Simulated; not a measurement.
Gas-phase electronic energies from the program, PBE0-D4/def2-TZVP geometries. CCSD(T)/CBS adds triple-zeta CCSD(T) − MP2 to the extrapolated MP2 energy (def2 sets, frozen cores). For Ga outer-core shells are correlated without core-valence functions, which leaves a few kJ/mol of doubt a bond. Scalar relativity is left out up to krypton. One conformer a species, not always the lowest.

Consider the formal exchange of groups at a Ga–N bond: `[NH2][Ga]([NH2])[OH]` + `CCN` → `[CH3][Ga]([NH2])[OH]` + `NCN`.

| species | CCSD(T)/CBS(def2) energy (Eh) |
| --- | --- |
| `[NH2][Ga]([NH2])[OH]` | -2111.61138 |
| `CCN` | -135.01652 |
| `[CH3][Ga]([NH2])[OH]` | -2095.55006 |
| `NCN` | -151.05695 |

Problem. Work out ΔE.

Solution. ΔE = (-2095.55006) + (-151.05695) − (-2111.61138) − (-135.01652) = 0.02089 Eh = +54.8 kJ/mol.

Largest T1 diagnostic among the species: 0.013.

From PBE to PBE0 (25 % exact exchange), in def2-TZVPP and without D4, ΔE moves by +4.3 kJ/mol. In def2-TZVPP, CCSD(T) changes the Hartree–Fock value by −6.4 kJ/mol (the triples alone add −1.1 kJ/mol) and MP2 changes it by −3.9 kJ/mol. Leaving LDA and LC-ωPBE aside and taking each functional with its dispersion term where it has one, the values, not all of them listed here, spread over 10.5 kJ/mol, from PBE-D4 to BHLYP-D4.

Wall times of runs on species here (9 to 10 atoms): PBE-D4/def2-TZVPP single point (4 runs), 1.2 to 1.9 s each; PBE0-D4/def2-TZVP vibrational analysis (4 runs), 47 to 90 s each. They ran on 2 to 4 threads of various Arm Neoverse and Intel Xeon processors (where recorded). Some hosts were shared with other jobs. The program was a development build.
